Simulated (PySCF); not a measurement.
F3OSi, SMILES [Si](F)([O])(F)F (connectivity only; charge and spin as stated), charge -1, multiplicity 1. Atoms are numbered in the order given.

```xyz
5

O      0.0000     0.0000     1.7250
Si     0.0000     0.0000     0.1758
F      1.2627     0.7290    -0.6023
F     -1.2627     0.7290    -0.6023
F      0.0000    -1.4580    -0.6023
```
Charge -1, spin multiplicity 1.

Geometry optimised at PBE0-D3(BJ)/def2-SVPD. The multiplicity is an assumed one; other spin states were not compared. The isomer is the one that the SMILES or the coordinates give; other isomers of the formula were not compared.

These are r2SCAN/def2-SVPD run with PySCF values and carry that method's errors.

Mulliken values depend strongly on the basis, most of all with diffuse functions as here. ESP charges are fitted to the potential on shells at 1.4 to 2.0 van der Waals radii. Atomic charges (e):

| atom | IAO | meta-Löwdin | Mulliken | ESP fit |
|---|---|---|---|---|
| O1 | -1.00 | -0.97 | -0.98 | -0.86 |
| Si2 | 1.72 | 1.65 | 2.16 | 1.03 |
| F3 | -0.57 | -0.56 | -0.73 | -0.39 |
| F4 | -0.57 | -0.56 | -0.73 | -0.39 |
| F5 | -0.57 | -0.56 | -0.73 | -0.39 |
